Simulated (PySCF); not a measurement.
Identify the compound

Molecular formula: C₄H₇F₃O. Simulated spectra:

¹H NMR (500 MHz, computed): δ 3.64 (t, J = 7.7 Hz, 2H), 3.60 (s, 3H), 2.44 (qt, J = 9.1, 7.7 Hz, 2H).

¹³C{¹H} NMR (computed): δ 134.8 (q, J = 342.1 Hz), 71.0 (q, J = 2.8 Hz), 61.8, 39.4 (q, J = 27.4 Hz).

Level of theory: PBE0/pcSseg-1 with gauge-including orbitals, GFN2-xTB geometry, B3LYP/pcJ-1 coupling constants (spin–dipole term only in couplings to heteroatoms), in PySCF 2.14 (non-relativistic Hamiltonian, averaged over atoms made equivalent by symmetry, fast rotation or ring inversion, single conformer, no solvent model).

Scale: ¹H (σref 31.72), ¹³C (σref 186.93) against TMS (reference shieldings calculated alike).

Q: What is the structure?

A: 
The formula gives 0 degrees of unsaturation. 4 carbon signals for 4 carbons: no two carbons are equivalent. Carbon types of the structure: 1 × C, 2 × CH2, 1 × CH3, which accounts for all hydrogens. δC 134.8: CF3 carbon; 3 electronegative neighbours deshield it. δC 71.0: sp3 CH2 bonded to O; pulled downfield by the heteroatom. δC 61.8: methyl carbon bonded to O; the inductive effect lowers its shielding. δC 39.4: sp3 CH2; aliphatic region, no heteroatom directly attached. δH 3.64: hydrogen on an sp3 CH2 bonded to O; its carbon carries O, hence the downfield position. δH 3.60: hydrogen on a methyl carbon bonded to O; its carbon carries O, hence the downfield position. δH 2.44: hydrogen on an sp3 CH2. The protons at 3.64 and 2.44 share a coupling of 7.7 Hz (vicinal).

These data were computed for `C(COC)C(F)(F)F`.

The shifts were computed for this structure.

C–F couplings over four or more bonds (about 3 Hz to the para carbon of a fluoroarene) are left out. Common functionals overestimate the size of one-bond C–F couplings by tens of Hz; these are unscaled. Splittings below 1 Hz are ignored in the labels, and close J values are merged. Unscaled 3J(H,H) at this level run about 10 % above measured values. Shifts are as computed. Against solution values, carbons near 30 ppm lie about +3 ppm off and those near 130 ppm about +5 ppm. Of 1211 compounds with measured shifts, 218 miss one by over three times the rms of a fit or turn the order of signals round; such compounds aren't used in these exercises. Across freely rotating sp3–sp3 bonds, 3J(H,H) is taken as (2 J gauche + J anti)/3 from the one conformer, which assumes equal rotamer populations.

Wall time of the runs with 15 atoms in the input: PBE0/pcSseg-1 NMR shielding, 21 s; B3LYP/pcJ-1 indirect spin-spin coupling, 70 s. They ran on one thread (processor not recorded). This isn't a like-for-like benchmark.
